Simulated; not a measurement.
Pa80+, configuration [Ne] 3s1. Method: scalar-relativistic Kohn-Sham, BLYP, spin-polarised, spherical densities, finite nucleus; open shells are filled with parallel spins first (spin-orbit coupling, left out, can overturn this in heavy ions); Fermi nuclear charge, rms radius 5.6995 fm; computed with a radial shooting solver on a logarithmic mesh with Libxc functionals.

Radial electron density D(r) = 4 pi r^2 rho(r):

```
   r/bohr * D(r) (the largest magnitude, 146, reaches the edge; | marks zero)
0.0006843 |    *
0.0008425 |     *
 0.001046 |       *
 0.001298 |          *
 0.001598 |             *
 0.001983 |                 *
 0.002461 |                      *
  0.00303 |                           *
 0.003761 |                                 *
 0.004668 |                                      *
 0.005747 |                                           *
 0.007132 |                                              *
 0.008852 |                                               *
   0.0109 |                                              *
  0.01353 |                                          *
  0.01679 |                                       *
  0.02067 |                                      *
  0.02565 |                                         *
  0.03184 |                                                *
   0.0392 |                                                      *
  0.04865 |                                                     *
  0.06038 |                                          *
  0.07434 |                          *
  0.09226 |             *
   0.1145 |      *
    0.141 |   *
    0.175 | *
   0.2172 |*
   0.2674 *
   0.3318 *
   0.4118 *
```

D(r) has 2 maxima, at r = 0.00850, 0.0425 bohr, and minima at 0.0195 bohr, inside which lie 1.97 electrons.

The calculation behind this took 0.09 s (wall time) on one thread (processor not recorded).
